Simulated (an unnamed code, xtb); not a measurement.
One start relaxed at several levels (xtb for GFN2-xTB, else the unnamed code in def2-TZVP; the unnamed code runs unrestricted): C3H9B2, drawn as B[C](B)CC.

```xyz
14

C     -0.6628     1.6586    -0.6928
B      0.3640    -0.1715     1.7062
B      0.2091    -2.1268     0.0005
C     -0.2646    -0.6350     0.3133
C      0.0740     0.3280    -0.8370
H     -1.7582     1.4859    -0.6264
H     -0.4564     2.2951    -1.5791
H     -0.3207     2.2004     0.2140
H      1.5340    -0.0512     1.8242
H     -0.3415     0.0183     2.6339
H     -0.0527    -2.9989     0.7538
H      0.7462    -2.3901    -1.0191
H      1.1706     0.5110    -0.8879
H     -0.2409    -0.1237    -1.8040
```
Charge 0, spin multiplicity 2.

Bonds are judged by distance (1.2 times the sum of covalent radii, 1.32 for bridging hydrogen, 1.5 where pieces are held stiffly; atoms across a flat four-ring of two O, N, S or halogen bridges, and doubly bridged s-block atoms, are not joined).

The multiplicity alone is fixed; the levels may sit in different spatial states.

| level | first stationary point | lowering from it (kcal/mol) | final structure | point group | B–C bonds (Å) | C–C bonds (Å) | B–H bonds (Å) | lowest mode (cm⁻¹) | rough cost (core-s, shared machine) |
|---|---|---|---|---|---|---|---|---|---|
| GFN2-xTB | minimum | 0.0 | same bonds | C1 | 1.517 to 1.522 | 1.500 to 1.527 | 1.171 to 1.175 | 52 | - |
| PBE-D3(BJ) | minimum | 0.0 | same bonds | C1 | 1.517 to 1.522 | 1.504 to 1.530 | 1.204 to 1.208 | 48 | 400 |

GFN2-xTB: Another start of this set ends 6.49 kcal/mol lower at this level (bonds 3 B–C, 4 B–H, 2 C–C, 5 C–H; C1).
GFN2-xTB: This xTB method has no spin polarisation; the multiplicity only sets the occupations.
PBE-D3(BJ): Another start of this set ends 19.0 kcal/mol lower at this level (bonds 1 B–B, 4 B–C, 4 B–H, 1 C–C, 6 C–H; C1).
PBE-D3(BJ): At the end point <S²> = 0.75.
